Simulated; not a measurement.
Reactions of C2H4Sn, SMILES `C#[C][SnH3]`.

Gas-phase electronic energies from the program, PBE0-D4/def2-TZVP geometries. CCSD(T)/CBS is the MP2 limit (def2-TZVPP, def2-QZVPP) plus CCSD(T) − MP2 in def2-TZVPP, frozen cores. This one scheme is used for every species, atoms too. Functionals use def2-TZVPP. Open shells (•) are unrestricted, without spin–orbit coupling. Spin–orbit coupling would lower the free atoms: a little for C; strongly for Sn. def2 core potentials past Kr. Bonds to Sn are less sure, by a few kJ/mol each and by 10 to 20 or more in all where they break to atoms, as the def2 sets lack core-valence functions. One conformer a species, not always the lowest.

| reaction | ωB97M-V (kcal/mol) | PBE-D4 (kcal/mol) | PBE0-D4 (kcal/mol) | ωB97X-V (kcal/mol) |
| --- | --- | --- | --- | --- |
| `C#[C][SnH3]` → H• + `C#[C][SnH2]`• | 79.3 | 75.0 | 76.2 | 80.8 |
| `C#[C][SnH3]` → 2 C• + 4 H• + Sn• | 555.0 | 561.9 | 552.0 | 556.3 |
| `C#[C][SnH3]` + `N[SiH](O)F` → `N[SiH](F)[O][SnH3]` + `C#C` | -5.2 | -4.8 | -4.2 | -5.7 |
| `C#[C][SnH3]` + `C#CN` → `C#C[NH][SnH3]` + `C#C` | 3.0 | 2.4 | 3.0 | 2.7 |
| `C#[C][SnH3]` + `[CH3]`• → `C#[C][SnH2]`• + CH₄ | -33.5 | -35.4 | -33.4 | -31.7 |
| `C#[C][SnH3]` + `[SiH3]S` → `[SiH3][S][SnH3]` + `C#C` | -12.0 | -13.1 | -13.1 | -11.6 |
| `C#[C][SnH3]` + CH₃SH → `C[S][SnH3]` + `C#C` | -9.0 | -10.5 | -10.1 | -8.7 |
| `C#[C][SnH3]` + `N[SiH3]` → `C#CN[SiH3]` + `[SnH4]` | 14.5 | 10.8 | 11.6 | 13.8 |
| `C#[C][SnH3]` + CH₄ → `[CH3][SnH3]` + `C#C` | 9.5 | 9.1 | 9.4 | 9.8 |
| `C#[C][SnH3]` + `FC[SiH2]F` → `C#C[SiH](F)CF` + `[SnH4]` | -6.9 | -7.8 | -7.5 | -6.4 |

**Question.** Give the CCSD(T)/CBS values in the same order. (Estimate.)

**Answer.** The program gave: 81.5, 557.9, -5.8, 2.3, -31.3, -12.8, -9.6, 17.8, 9.3, -5.5 kcal/mol.

Largest T1 diagnostic: 0.019, for `C#[C][SnH2]`•.

Wall times of runs on species here (4 to 11 atoms): PBE-D4/def2-TZVPP single point (19 runs), 0.3 to 4 s each on 2 to 4 threads; B97M-V/def2-TZVPP single point (18 runs), 0.85 to 16 s each on 2 to 4 threads; PBE0-D4/def2-TZVP relaxation (19 runs), 0.85 to 38 s each on 2 to 4 threads, plus one NVIDIA H100 GPU for one of the runs; PBE0-D4/def2-TZVP vibrational analysis (18 runs), 1.7 s to 2.9 min each on 2 to 4 threads. They ran on various AMD EPYC, Arm Neoverse and Intel Xeon processors (where recorded). Some hosts and some GPUs were shared, so the times are rough. The program was a development build.
